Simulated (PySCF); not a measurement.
**Which functional comes closest?**

Molecule: butyl vinyl ether (SMILES C=COCCCC).

Molfile (atoms numbered from 1):
```
C6H12O
     RDKit          3D

 19 18  0  0  0  0  0  0  0  0999 V2000
    4.3580    0.3371   -0.2405 C   0  0  0  0  0  0  0  0  0  0  0  0
    3.7138   -0.6109    0.4507 C   0  0  0  0  0  0  0  0  0  0  0  0
    2.3938   -0.7469    0.6405 O   0  0  0  0  0  0  0  0  0  0  0  0
    1.5445    0.2118    0.0566 C   0  0  0  0  0  0  0  0  0  0  0  0
    0.1145   -0.1275    0.4090 C   0  0  0  0  0  0  0  0  0  0  0  0
   -0.8886    0.8523   -0.1824 C   0  0  0  0  0  0  0  0  0  0  0  0
   -2.3290    0.5167    0.1690 C   0  0  0  0  0  0  0  0  0  0  0  0
    3.8525    1.1531   -0.7587 H   0  0  0  0  0  0  0  0  0  0  0  0
    5.4462    0.2991   -0.2942 H   0  0  0  0  0  0  0  0  0  0  0  0
    4.2548   -1.4159    0.9581 H   0  0  0  0  0  0  0  0  0  0  0  0
    1.6880    0.2205   -1.0414 H   0  0  0  0  0  0  0  0  0  0  0  0
    1.8104    1.2219    0.4243 H   0  0  0  0  0  0  0  0  0  0  0  0
   -0.1015   -1.1510    0.0584 H   0  0  0  0  0  0  0  0  0  0  0  0
    0.0192   -0.1522    1.5079 H   0  0  0  0  0  0  0  0  0  0  0  0
   -0.6519    1.8734    0.1657 H   0  0  0  0  0  0  0  0  0  0  0  0
   -0.7721    0.8768   -1.2805 H   0  0  0  0  0  0  0  0  0  0  0  0
   -3.0324    1.2387   -0.2724 H   0  0  0  0  0  0  0  0  0  0  0  0
   -2.6060   -0.4850   -0.1966 H   0  0  0  0  0  0  0  0  0  0  0  0
   -2.4855    0.5227    1.2595 H   0  0  0  0  0  0  0  0  0  0  0  0
  1  2  2  0
  2  3  1  0
  3  4  1  0
  4  5  1  0
  5  6  1  0
  6  7  1  0
  1  8  1  0
  1  9  1  0
  2 10  1  0
  4 11  1  0
  4 12  1  0
  5 13  1  0
  5 14  1  0
  6 15  1  0
  6 16  1  0
  7 17  1  0
  7 18  1  0
  7 19  1  0
M  END
```

Geometry PBE0-D3(BJ)/def2-SVP throughout; GIAO in PySCF 2.14.0 with density-fitted response routines, gas phase, one conformer, non-relativistic; equivalent atoms averaged; basis pcSseg-1.

Reference values (measured; solution, not stated per compound (mostly CDCl3 or CCl4); Pretsch, Buehlmann, Badertscher, Structure Determination of Organic Compounds, 4th ed. (2009)): δ(H11/H12) = 3.68 ppm, δ(H13/H14) = 1.61 ppm, δ(H15/H16) = 1.39 ppm, δ(H17/H18/H19) = 0.94 ppm. Computed shifts are taken against TMS, calculated as an isolated molecule at each level.

Question: How do the functionals HF, LDA, BLYP, OPBE, KT2, PBE0, WP04, BHandHLYP perform against the reference? Times are CPU seconds on shared hosts with different chips, so compare them loosely; the GGAs took longer than the global hybrids here, which isn't the general rule, and the cause wasn't traced.

Answer: 
```csv
functional,kind,H11/H12,H13/H14,H15/H16,H17/H18/H19,mean abs. error H,core-s
HF,Hartree–Fock,3.03,1.47,0.94,1.12,0.36,10
LDA,LDA,3.50,1.66,1.23,1.08,0.13,28
BLYP,GGA,3.44,1.61,1.24,1.12,0.14,34
OPBE,GGA,3.39,1.58,1.19,1.07,0.16,36
KT2,GGA,3.41,1.57,1.20,1.10,0.17,34
PBE0,global hybrid,3.29,1.57,1.12,1.08,0.21,27
WP04,global hybrid,3.24,1.53,1.07,1.04,0.23,18
BHandHLYP,global hybrid,3.19,1.54,1.06,1.10,0.26,21
```

For 1H the closest is LDA (0.13 ppm, with BLYP practically level) and the furthest HF (0.36 ppm). One molecule is a small sample, and vibrational and solvent effects are absent from the calculation.
